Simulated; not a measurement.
Values are calculated unless marked as measured or tabulated.
Question: Pu3+, 91 electrons, occupied as [Rn] 5f5. Code: a radial shooting solver on a logarithmic mesh with Libxc functionals. Model: Dirac Kohn-Sham, PBE, spin-unpolarised, spherical densities, finite nucleus; open shells fill j = l - 1/2 first; Fermi nuclear charge, rms radius 5.8948 fm. Some entries of the table are withheld. Estimate them.

orbital  occ.  eigenvalue (eV)  r(max) (bohr)
1s1/2       2        -121895.7       0.007818
2s1/2       2        -22974.62            (1)
2p1/2       2        -22197.87        0.03331
2p3/2       4        -17937.10        0.04250
3s1/2       2        -5858.788         0.1328
3p1/2       2        -5499.048         0.1227
3p3/2       4        -4511.813         0.1409
3d3/2       4        -3936.324         0.1082
3d5/2       6        -3738.369         0.1130
4s1/2       2        -1530.160         0.2951
4p1/2       2        -1365.754         0.2907
4p3/2       4        -1105.572         0.3258
4d3/2       4        -842.4056         0.3132
4d5/2       6        -794.8611         0.3232
4f5/2       6        -448.6702         0.2735
4f7/2       8        -436.0486         0.2779
5s1/2       2        -362.1414         0.6099
5p1/2       2        -297.0608         0.6259
5p3/2       4        -233.8841         0.6979
5d3/2       4        -138.0786         0.7500
5d5/2       6        -128.6592         0.7734
6s1/2       2         -74.6416          1.292
6p1/2       2         -55.4698          1.404
6p3/2       4         -44.8989          1.595
5f5/2       5              (2)         0.9738
5f7/2       0              (3)         0.9930

Answer: 
(1) 2s1/2 r(max) (bohr): 0.04700
(2) 5f5/2 eigenvalue (eV): -28.4675
(3) 5f7/2 eigenvalue (eV): -27.3406

Cost: the calculation behind this took 0.21 s on one thread (processor not recorded).
